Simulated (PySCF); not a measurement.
**Peak assignment**

Atom-mapped SMILES (the numbers label the heavy atoms): `[CH3:1][O:2][CH2:3][O:4][CH2:5][C:6]([CH3:7])=[O:8]`. Hydrogens are named by the atom that carries them.

PySCF 2.14 calculation with GIAO PBE0/pcSseg-1 shieldings and geometry from GFN2-xTB; averaged over atoms made equivalent by symmetry, fast rotation or ring inversion, no relativistic terms, a single conformation, no solvent.

Shifts are taken against calculated references (same method and geometry level): 13C (σref 186.93), 1H (σref 31.72) against TMS.

Question: Assign these signals to the numbered atoms. 13C{1H} NMR (computed): δ 214.8, 98.7, 75.5, 56.5, 22.7.

Answer: 
```tsv
δ (ppm)	atoms	environment	reason
214.8	C6	ketone carbonyl carbon	the double bond to the heteroatom, with no lone-pair donor beside it, deshields it most
98.7	C3	sp3 carbon bearing two oxygens	2 electronegative neighbours deshield it
75.5	C5	sp3 CH2 bonded to O, α to a carbonyl	pulled downfield by the heteroatom
56.5	C1	methyl carbon bonded to O	the inductive effect lowers its shielding
22.7	C7	methyl carbon α to a carbonyl	the adjacent C=O deshields it moderately
```

Question: Assign these signals to the numbered atoms. 1H NMR (300 MHz, computed): δ 4.96 (s, 2H), 4.07 (s, 2H), 3.52 (s, 3H), 2.31 (s, 3H).

Answer: 
| δ (ppm) | atoms | environment | reason |
| --- | --- | --- | --- |
| 4.96 | H(C3) | hydrogen on an sp3 carbon bearing two oxygens | its carbon carries O, an electronegative neighbour |
| 4.07 | H(C5) | hydrogen on an sp3 CH2 bonded to O, α to a carbonyl | its carbon carries O, which withdraws density |
| 3.52 | H(C1) | hydrogen on a methyl carbon bonded to O | its carbon carries O, an electronegative neighbour |
| 2.31 | H(C7) | hydrogen on a methyl carbon α to a carbonyl | α to C=O |

Shifts are as computed. Against solution values, carbons near 30 ppm lie about +3 ppm off and those near 130 ppm about +5 ppm. Of 1211 compounds with measured shifts, 218 miss one by over three times the rms of a fit or turn the order of signals round; such compounds aren't used in these exercises. No couplings were computed; multiplicities are counted from neighbouring protons, with m where these are inequivalent, close in shift, in a saturated or five-membered ring or joined by F or P, and br s for small geminal =CH2 splittings.

Timing: the PBE0/pcSseg-1 NMR shielding run behind this (18 atoms in its input) took 43 s of wall time on one thread of Arm Neoverse N1, with a peak memory of 0.92 GiB. The host was shared with other jobs.
